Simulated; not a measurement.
Values are calculated unless marked as measured or tabulated.
All-electron atom: the uranium ion U+ in [Xe] 4f14 5d10 5f3 6s1 6p6 7s2 6d1 (not the ground configuration). Level of theory: scalar-relativistic Kohn-Sham, SOGGA, spin-polarised, spherical densities, finite nucleus; open shells are filled with parallel spins first (spin-orbit coupling, left out, can overturn this in heavy ions); Fermi nuclear charge, rms radius 5.8571 fm (a radial shooting solver on a logarithmic mesh with Libxc functionals).

Local quantities along the radius. ELF = 1/(1 + alpha^2) is the electron localisation function; alpha = (tau - tau_W)/tau_unif compares the Pauli kinetic energy density with that of the uniform gas (summed over spins); -r V(r) is the screened charge that the Kohn-Sham potential of spin up presents (atomic units); r v_xc is r times the local exchange-correlation potential of spin up (hartree bohr). tau is taken from the large components.

r (bohr),ELF,alpha,-r V(r),r v_xc
0.0006411,1.000,0.01795,91.63,-0.1192
0.0008759,1.000,0.01996,91.47,-0.1375
0.001206,0.999,0.02303,91.25,-0.1634
0.001648,0.999,0.02763,90.95,-0.1963
0.002269,0.999,0.03527,90.54,-0.2383
0.0031,0.998,0.04809,90.00,-0.2868
0.004269,0.995,0.07274,89.25,-0.3423
0.005833,0.985,0.1225,88.29,-0.3981
0.008032,0.945,0.2409,86.99,-0.4501
0.01097,0.785,0.5239,85.34,-0.4886
0.01511,0.453,1.099,83.17,-0.5165
0.02065,0.341,1.389,80.48,-0.5654
0.02843,0.556,0.8945,77.06,-0.6946
0.03884,0.740,0.5926,72.95,-0.8309
0.05349,0.617,0.7874,67.85,-0.8939
0.07307,0.353,1.354,62.00,-0.9123
0.1006,0.569,0.8696,55.20,-1.101
0.1375,0.687,0.6751,47.89,-1.231
0.1893,0.325,1.440,39.92,-1.153
0.2587,0.562,0.8823,32.13,-1.369
0.3562,0.690,0.6697,24.61,-1.484
0.4866,0.330,1.425,18.37,-1.254
0.6701,0.574,0.8617,13.23,-1.335
0.9155,0.565,0.8776,9.200,-1.327
1.261,0.360,1.333,6.206,-1.218
1.722,0.514,0.9730,4.260,-1.188
2.372,0.333,1.414,2.919,-1.009
3.24,0.304,1.513,2.187,-0.8641
4.463,0.581,0.8499,1.741,-0.6736
6.097,0.486,1.029,1.466,-0.4593
8.396,0.058,4.016,1.201,-0.2012

On this mesh the ELF has minima near r = 0.021, 0.073, 0.19, 0.49, 1.3, 2.8 bohr, which separate the shells, and maxima near 0.039 (0.74), 0.12 (0.69), 0.30 (0.71), 0.78 (0.66), 1.7 (0.51), 5.2 (0.60).

Run time: the run behind this took 0.34 s on one thread of Intel Xeon Platinum 8375C. The host was shared with other jobs.
